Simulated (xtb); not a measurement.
xtb input (GFN2-xTB):

```bash
xtb mol.xyz --gfn 2 --sp --chrg -1 --uhf 1
```
mol.xyz:
```
6

Si     0.02140107     1.02022011     0.84664514
H     -0.40794717     1.93007904    -0.32552620
Si     0.00549076    -0.85528764    -0.60906971
H      0.94334175    -0.85267924    -1.79613590
H     -1.29793525    -1.23844494    -1.27462855
H      0.38605502    -2.14800945     0.07023460
```

Output:

```
-----------------------------------------------------------
     |                   =====================                   |
     |                           x T B                           |
     |                   =====================                   |
     |                         S. Grimme                         |
     |          Mulliken Center for Theoretical Chemistry        |
     |                    University of Bonn                     |
      -----------------------------------------------------------

   xtb is free software: you can redistribute it and/or modify it under
   the terms of the GNU Lesser General Public License as published by
   the Free Software Foundation, either version 3 of the License, or
   (at your option) any later version.

   xtb is distributed in the hope that it will be useful,
   but WITHOUT ANY WARRANTY; without even the implied warranty of
   MERCHANTABILITY or FITNESS FOR A PARTICULAR PURPOSE.  See the
   GNU Lesser General Public License for more details.

   Cite this work as:
   * C. Bannwarth, E. Caldeweyher, S. Ehlert, A. Hansen, P. Pracht,
     J. Seibert, S. Spicher, S. Grimme, WIREs Comput. Mol. Sci., 2020, 11,
     e01493. DOI: 10.1002/wcms.1493

   for GFN2-xTB:
   * C. Bannwarth, S. Ehlert and S. Grimme., J. Chem. Theory Comput., 2019,
     15, 1652-1671. DOI: 10.1021/acs.jctc.8b01176
   for GFN1-xTB:
   * S. Grimme, C. Bannwarth, P. Shushkov, J. Chem. Theory Comput., 2017,
     13, 1989-2009. DOI: 10.1021/acs.jctc.7b00118
   for GFN0-xTB:
   * P. Pracht, E. Caldeweyher, S. Ehlert, S. Grimme, ChemRxiv, 2019, preprint.
     DOI: 10.26434/chemrxiv.8326202.v1
   for GFN-FF:
   * S. Spicher and S. Grimme, Angew. Chem. Int. Ed., 2020, 59, 15665-15673.
     DOI: 10.1002/anie.202004239

   for ALPB and GBSA implicit solvation:
   * S. Ehlert, M. Stahn, S. Spicher, S. Grimme, J. Chem. Theory Comput.,
     2021, 17, 4250-4261. DOI: 10.1021/acs.jctc.1c00471

   for ddCOSMO and CPCM-X implicit solvation:
   * M. Stahn, S. Ehlert, S. Grimme, J. Phys. Chem. A,
     2023, XX, XXXX-XXXX. DOI: 10.1021/acs.jpca.3c04382

   for DFT-D4:
   * E. Caldeweyher, C. Bannwarth and S. Grimme, J. Chem. Phys., 2017,
     147, 034112. DOI: 10.1063/1.4993215
   * E. Caldeweyher, S. Ehlert, A. Hansen, H. Neugebauer, S. Spicher,
     C. Bannwarth and S. Grimme, J. Chem. Phys., 2019, 150, 154122.
     DOI: 10.1063/1.5090222
   * E. Caldeweyher, J.-M. Mewes, S. Ehlert and S. Grimme, Phys. Chem. Chem. Phys.
     2020, 22, 8499-8512. DOI: 10.1039/D0CP00502A

   for sTDA-xTB:
   * S. Grimme and C. Bannwarth, J. Chem. Phys., 2016, 145, 054103.
     DOI: 10.1063/1.4959605

   in the mass-spec context:
   * V. Asgeirsson, C. Bauer and S. Grimme, Chem. Sci., 2017, 8, 4879.
[...]
                  HL-Gap            0.0757879 Eh            2.0623 eV
             Fermi-level           -0.0373228 Eh           -1.0156 eV

 SCC (total)                   0 d,  0 h,  0 min,  0.008 sec
 SCC setup                      ...        0 min,  0.000 sec (  2.621%)
 Dispersion                     ...        0 min,  0.000 sec (  0.797%)
 classical contributions        ...        0 min,  0.000 sec (  0.501%)
 integral evaluation            ...        0 min,  0.001 sec ( 15.726%)
 iterations                     ...        0 min,  0.005 sec ( 59.043%)
 molecular gradient             ...        0 min,  0.002 sec ( 19.217%)
 printout                       ...        0 min,  0.000 sec (  1.751%)

         :::::::::::::::::::::::::::::::::::::::::::::::::::::
         ::                     SUMMARY                     ::
         :::::::::::::::::::::::::::::::::::::::::::::::::::::
         :: total energy              -5.562755198670 Eh    ::
         :: gradient norm              0.061119358526 Eh/a0 ::
         :: HOMO-LUMO gap              2.062292976151 eV    ::
         ::.................................................::
         :: SCC energy                -5.590473263996 Eh    ::
         :: -> isotropic ES            0.112375718973 Eh    ::
         :: -> anisotropic ES         -0.009137152057 Eh    ::
         :: -> anisotropic XC         -0.008178687960 Eh    ::
         :: -> dispersion             -0.006183198930 Eh    ::
         :: repulsion energy           0.027718065327 Eh    ::
         :: add. restraining           0.000000000000 Eh    ::
         :: total charge              -1.000000000000 e     ::
         :::::::::::::::::::::::::::::::::::::::::::::::::::::

           -------------------------------------------------
          |                Property Printout                |
           -------------------------------------------------

    * Orbital Energies and Occupations

         #    Occupation            Energy/Eh            Energy/eV
      -------------------------------------------------------------
         1        2.0000           -0.4627668             -12.5925
         2        2.0000           -0.3305231              -8.9940
         3        2.0000           -0.2196484              -5.9769
         4        2.0000           -0.2185527              -5.9471
         5        2.0000           -0.1535152              -4.1774
         6        2.0000           -0.1014443              -2.7604
         7        1.0000           -0.0412116              -1.1214 (HOMO)
         8                          0.0345762               0.9409 (LUMO)
         9                          0.0529838               1.4418
        10                          0.0608483               1.6558
        11                          0.0844312               2.2975
        12                          0.1594777               4.3396
Note: The following floating-point exceptions are signalling: IEEE_UNDERFLOW_FLAG IEEE_DENORMAL
normal termination of xtb
        13                          0.1632179               4.4414
        14                          0.1750049               4.7621
        15                          0.1960661               5.3352
        16                          0.2521004               6.8600
        17                          0.2559712               6.9653
        18                          0.5346773              14.5493
       ...                                ...                  ...
        22                          0.8994208              24.4745
      -------------------------------------------------------------
                  HL-Gap            0.0757879 Eh            2.0623 eV
             Fermi-level           -0.0373228 Eh           -1.0156 eV

     #   Z          covCN         q      C6AA      α(0)
     1  14 Si       1.802    -0.144   212.265    30.962
     2   1 H        0.883    -0.284    19.969     6.995
     3  14 Si       3.622     0.294   103.081    19.483
     4   1 H        0.900    -0.269    17.917     6.623
     5   1 H        0.900    -0.269    17.917     6.623
     6   1 H        0.902    -0.327    27.904     8.265

 Mol. C6AA /au·bohr⁶  :       1813.678343
 Mol. C8AA /au·bohr⁸  :      73280.820146
 Mol. α(0) /au        :         78.950078

Wiberg/Mayer (AO) data.
largest (>0.10) Wiberg bond orders for each atom

 ---------------------------------------------------------------------------
     #   Z sym  total        # sym  WBO       # sym  WBO       # sym  WBO
 ---------------------------------------------------------------------------
     1  14 Si   2.306 --     3 Si   1.365     2 H    0.879
     2   1 H    0.920 --     1 Si   0.879
     3  14 Si   3.925 --     1 Si   1.365     4 H    0.848     5 H    0.848
                             6 H    0.826
     4   1 H    0.927 --     3 Si   0.848
     5   1 H    0.927 --     3 Si   0.848
     6   1 H    0.893 --     3 Si   0.826
 ---------------------------------------------------------------------------

Topologies differ in total number of bonds
Writing topology from bond orders to xtbtopo.mol

molecular dipole:
                 x           y           z       tot (Debye)
 q only:        0.158       0.605       1.126
   full:       -0.020      -0.308      -0.314       1.120
molecular quadrupole (traceless):
                xx          xy          yy          xz          yz          zz
 q only:        5.112       1.465      -7.314      -0.211      -3.118       2.201
  q+dip:        5.416       0.842      -6.110      -0.276      -5.061       0.694
   full:        7.046       0.425      -5.546      -0.725      -7.666      -1.500

           -------------------------------------------------
          | TOTAL ENERGY               -5.562755198670 Eh   |
          | GRADIENT NORM               0.061119358526 Eh/α |
          | HOMO-LUMO GAP               2.062292976151 eV   |
           -------------------------------------------------

------------------------------------------------------------------------
------------------------------------------------------------------------
 total:
 SCF:
```
